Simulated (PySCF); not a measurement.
Spectrum to structure. Computed with TDDFT CAM-B3LYP/def2-SVPD, vertical, gas phase, core orbitals frozen in the response (PySCF 2.14.0, density-fitted response routines). Geometries: GFN2-xTB, one conformer each.

```tsv
state	E (eV)	f	main configurations (H = HOMO, L = LUMO)
S1	5.99	0.0012	H-1→L (56%), H-1→L+1 (35%)
S2	7.05	0.062	H→L (74%), H→L+1 (14%)
S3	7.37	0.014	H→L+2 (48%), H→L+4 (16%), H→L+1 (16%)
S4	7.61	0.0080	H→L+1 (57%), H→L (14%), H→L+2 (10%)
S5	7.95	0.040	H→L+3 (73%)
S6	8.21	0.0035	H-2→L (15%), H-1→L+2 (12%), H-3→L (11%)
S7	8.36	0.034	H-1→L (13%), H-3→L (13%), H-1→L+2 (12%)
S8	8.42	0.026	H→L+6 (45%), H-2→L (8%)
```

Triplets computed (Tamm–Dancoff): 5.47, 5.85, 6.86 eV.

Question: Which structure fits? All have the formula C2H8O4Si2.
A. `O[Si]1(O[SiH3])OCCO1`
B. `O[SiH2]O[SiH]1OCCO1`
C. `O[Si@@H]1OC[C@@H](O[SiH3])O1`
D. `COC(=O)O[SiH2]O[SiH3]`
E. `O=CO[C@H]([SiH3])[SiH](O)O`

Answer: E. Its S1, at 5.99 eV, is the lowest among the candidates; the nearest of the others has S1 at 7.06 eV. S1 is HOMO-1→LUMO (56%), HOMO-1→LUMO+1 (35%). Löwdin shares by element: HOMO oxygen 26% or more, carbon 24% or more, silicon 15% or more (atoms not listed hold the other 34%); LUMO oxygen 28% or more, carbon 24% or more, silicon 10% or more (atoms not listed hold the other 38%). At the same level the other candidates give, for their lowest levels:
- `O[SiH2]O[SiH]1OCCO1`: 7.54 eV (f 0.001); 7.83 eV (f 0.007); 7.94 eV (f 0.000); 8.19 eV (f 0.013); 8.23 eV (f 0.006); T1 7.35 eV; HOMO -9.61, LUMO 0.88 eV
- `O[Si]1(O[SiH3])OCCO1`: 7.13 eV (f 0.001); 7.72 eV (f 0.003); 7.80 eV (f 0.001); 7.93 eV (f 0.002); 8.26 eV (f 0.002); T1 6.95 eV; HOMO -9.42, LUMO 0.54 eV
- `COC(=O)O[SiH2]O[SiH3]`: 7.06 eV (f 0.000); 7.53 eV (f 0.007); 7.82 eV (f 0.006); 8.11 eV (f 0.030); 8.14 eV (f 0.007); T1 6.64 eV; HOMO -10.12, LUMO 0.75 eV
- `O[Si@@H]1OC[C@@H](O[SiH3])O1`: 7.46 eV (f 0.007); 7.90 eV (f 0.004); 8.02 eV (f 0.030); 8.25 eV (f 0.010); 8.34 eV (f 0.030); T1 7.15 eV; HOMO -9.63, LUMO 0.77 eV

Without π bonds the low states are Rydberg-like; a valence basis with one diffuse set may place them up to an eV too high.

Timing: 5 timed runs behind this (TDDFT CAM-B3LYP/def2-SVPD; inputs of 16 atoms) needed 2.1 to 2.2 min of wall time each (median 2.1 min), on one thread of Arm Neoverse N1. The hosts were shared, so the times are rough.
